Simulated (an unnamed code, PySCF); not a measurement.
Gas-phase reaction R1 → 5 P1, each structure at its B3LYP-D3(BJ)/def2-TZVP stationary point, reached from a drawn start (curvature not checked).
P1: H2O (SMILES O), charge 0, multiplicity 1.
R1, H10O5 (SMILES O.O.O.O.O) (charge 0, multiplicity 1, Z-matrix in Å and degrees):
```
O
H 1 0.9614
H 1 0.9891 2 106.10
O 3 1.7103 2 144.40 1 175.00
H 4 0.9620 3 115.80 2 112.91
H 4 0.9891 5 105.85 3 -123.41
O 6 1.7087 5 142.52 4 -172.34
H 7 0.9617 6 118.12 5 -128.07
H 7 0.9892 8 106.19 6 125.28
O 9 1.7076 8 144.04 7 173.05
H 10 0.9619 9 116.84 8 128.59
H 10 0.9889 11 106.06 9 -124.45
O 12 1.7098 11 143.88 10 -174.40
H 13 0.9615 12 116.48 11 -126.01
H 13 0.9881 14 106.47 12 125.60
```

```csv
level,reaction energy (kJ/mol),"minus MP2/CBS(aug-cc-pVTZ, aug-cc-pVQZ) + ΔCCSD(T)/aug-cc-pVDZ"
HF/aug-cc-pVDZ,97.4,-54.3
HF/aug-cc-pVTZ,94.1,-57.6
HF/aug-cc-pVQZ,92.7,-59.0
PBE/def2-TZVPPD,160.6,8.9
PBE-D4/def2-TZVPPD,171.5,19.7
revPBE/def2-TZVPPD,115.2,-36.5
revPBE-D4/def2-TZVPPD,145.7,-6.0
CAM-B3LYP/def2-TZVPPD,161.9,10.1
CAM-B3LYP-D4/def2-TZVPPD,171.5,19.7
B2PLYP/def2-TZVPPD,147.5,-4.3
B2PLYP-D4/def2-TZVPPD,155.2,3.5
"MP2/CBS(aug-cc-pVTZ, aug-cc-pVQZ)",153.7,1.9
SCS-MP2/aug-cc-pVQZ,138.6,-13.1
"MP2/CBS(aug-cc-pVTZ, aug-cc-pVQZ) + ΔCCSD(T)/aug-cc-pVDZ",151.7,0.0
```

 The comparison column counts from a level with limits of its own.

P less R. No zero-point or thermal terms. One arrangement of each flexible species, with no search for the lowest. No counterpoise correction.

Cores are frozen in the correlated methods. CBS: X⁻³ extrapolation of the correlation energy, Hartree–Fock from the larger set.

Codes used: the unnamed code with Gaussian orbitals; PySCF for the D3/D4 terms. Each number belongs to the level named beside it.
